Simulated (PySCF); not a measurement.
CrO2F, SMILES [F][Cr+](=[O])=[O], charge +1, multiplicity 1. Atoms are numbered in the order given.

```xyz
4

Cr     0.0529     0.2581     0.0000
O      0.7797    -0.2652     1.2102
O      0.7797    -0.2652    -1.2102
F     -1.5274    -0.2169     0.0000
```
Charge +1, spin multiplicity 1.

Geometry optimised at PBE0-D3(BJ)/def2-SVP. The spin state was assumed, not searched. The isomer is the one that the SMILES or the coordinates give; other isomers of the formula were not compared.

Computed with M06-2X/def2-TZVPD (PySCF).

ESP charges are fitted to the potential on shells at 1.4 to 2.0 van der Waals radii. Atomic charges (e):

| atom | IAO | meta-Löwdin | ESP fit |
|---|---|---|---|
| Cr1 | 1.72 | 1.62 | … |
| O2 | -0.18 | -0.14 | … |
| O3 | -0.18 | -0.14 | … |
| F4 | -0.36 | -0.35 | … |

Task: Some entries are withheld; supply them. (The exact figures need the calculation; the answer reports its results.)

Result: 
- Cr1, ESP fit: 1.78
- O2, ESP fit: -0.24
- O3, ESP fit: -0.24
- F4, ESP fit: -0.31
